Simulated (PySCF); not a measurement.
Isomers of C4H6Se, mass 133.963 u with the commonest isotopes. Method used: PBE0-D3(BJ)/def2-SVP geometry optimisation, gas phase in PySCF 2.14.0. One conformer each, none proved a minimum here; rigid rotors.

Question: Order these by rotational constant A, largest first.
A. `[CH2:1]=[C:2]([CH3:3])[CH:4]=[Se:5]` with C1–C2–C4–Se5 180°
B. `[CH:1]1=[CH:2][Se:3][CH2:4][CH2:5]1` with C1–C2–Se3–C4 12°, C2–Se3–C4–C5 -23°, Se3–C4–C5–C1 30°, C2–C1–C5–C4 -22°
C. `[CH3:1][C:2]#[C:3][CH2:4][SeH:5]` with C3–C4–Se5–H -59°
D. `[CH2:1]=[CH:2][CH2:3][CH:4]=[Se:5]` with C1–C2–C3–C4 -114°, C2–C3–C4–Se5 122°

Answer: C (12566 MHz), D (10988 MHz), A (8640 MHz), B (6545 MHz).

Question: Order these by rotational constant C, smallest first.
A. `[CH3:1][C:2]#[C:3][CH2:4][SeH:5]` with C3–C4–Se5–H -59°
B. `[CH2:1]=[CH:2][CH2:3][CH:4]=[Se:5]` with C1–C2–C3–C4 -114°, C2–C3–C4–Se5 122°
C. `[CH:1]1=[CH:2][Se:3][CH2:4][CH2:5]1` with C1–C2–Se3–C4 12°, C2–Se3–C4–C5 -23°, Se3–C4–C5–C1 30°, C2–C1–C5–C4 -22°
D. `[CH2:1]=[C:2]([CH3:3])[CH:4]=[Se:5]` with C1–C2–C4–Se5 180°

Answer: A (975.7 MHz), B (1144 MHz), D (1369 MHz), C (2139 MHz).

Question: Order these by out-of-plane moment Σ m c² = (Ia + Ib − Ic)/2, smallest first.
A. `[CH:1]1=[CH:2][Se:3][CH2:4][CH2:5]1` with C1–C2–Se3–C4 12°, C2–Se3–C4–C5 -23°, Se3–C4–C5–C1 30°, C2–C1–C5–C4 -22°
B. `[CH2:1]=[C:2]([CH3:3])[CH:4]=[Se:5]` with C1–C2–C4–Se5 180°
C. `[CH2:1]=[CH:2][CH2:3][CH:4]=[Se:5]` with C1–C2–C3–C4 -114°, C2–C3–C4–Se5 122°
D. `[CH3:1][C:2]#[C:3][CH2:4][SeH:5]` with C3–C4–Se5–H -59°

Answer: B (1.56 u·Å²), D (4.68 u·Å²), A (5.01 u·Å²), C (11.88 u·Å²).

```
      SMILES  point group  Ia (u·Å²)  Ib (u·Å²)  Ic (u·Å²)      κ  μa (D)  μb (D)  μc (D)
C=C(C)C=[Se]           Cs      58.49     313.90     369.27  -0.93    2.56    0.30    0.00
  C=CCC=[Se]           C1      45.99     419.52     441.75  -0.99    1.94    0.92    0.10
  CC#CC[SeH]            –      40.22     487.09     517.95  -0.99    1.46    0.23    0.53
 C1=C[Se]CC1           C1      77.22     169.11     236.31  -0.61    1.41    0.46    0.09
```

Run times: 4 timed runs behind this (PBE0-D3(BJ)/def2-SVP geometry optimisation; inputs of 11 atoms) needed 24 to 48 s of wall time each, on one thread of Arm Neoverse V2 or Intel Xeon Platinum 8488C. The hosts were shared with other jobs.
